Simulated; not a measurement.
Reactions of `O[SiH2][Si](O)(Cl)Cl`.

Computed with an electronic-structure code on PBE0-D4/def2-TZVP structures; ΔE is electronic, products minus reactants. CBS: MP2 limit from def2 TZ/QZ plus the TZ coupled-cluster correction, frozen cores. This one scheme is used for every species. DFT in def2-TZVPP. B3LYP here is the variant with VWN-RPA as its local correlation; programs differ in this. For As, Ge outer-core shells are correlated without core-valence functions, which leaves a few kJ/mol of doubt a bond. Scalar relativity is left out up to krypton. Each species was taken in one conformer, which may not be the lowest.

```tsv
reaction	B3LYP-D4 (kJ/mol)	HF/CBS(def2) (kJ/mol)	CCSD(T)/CBS(def2) (kJ/mol)
`O[SiH2][Si](O)(Cl)Cl` + `[AsH3]` → `O[SiH2][AsH2]` + `O[SiH](Cl)Cl`	-28	-41	-37
`O[SiH2][Si](O)(Cl)Cl` + `BCBCl` → `O[SiH](Cl)[Si](O)(Cl)Cl` + `BCB`	-7	-7	-6
`O[SiH2][Si](O)(Cl)Cl` + `CB(Cl)O[SiH3]` → `O[Si](Cl)(Cl)O[SiH3]` + `CB(Cl)[SiH2]O`	35	18	28
`O[SiH2][Si](O)(Cl)Cl` + `C=[CH][GeH3]` → `C=C[Si](O)(Cl)Cl` + `O[SiH2][GeH3]`	-42	-46	-43
```

Largest T1 diagnostic: 0.012, for `CB(Cl)[SiH2]O`.

Wall times of runs on species here: PBE0-D4/def2-TZVP vibrational analysis (8 runs), 4.7 s to 3.3 min each. They ran on 2 to 4 threads of various AMD EPYC and Arm Neoverse processors (where recorded), plus one NVIDIA H100 GPU for one of the runs. Some shared hosts and GPUs; development build.
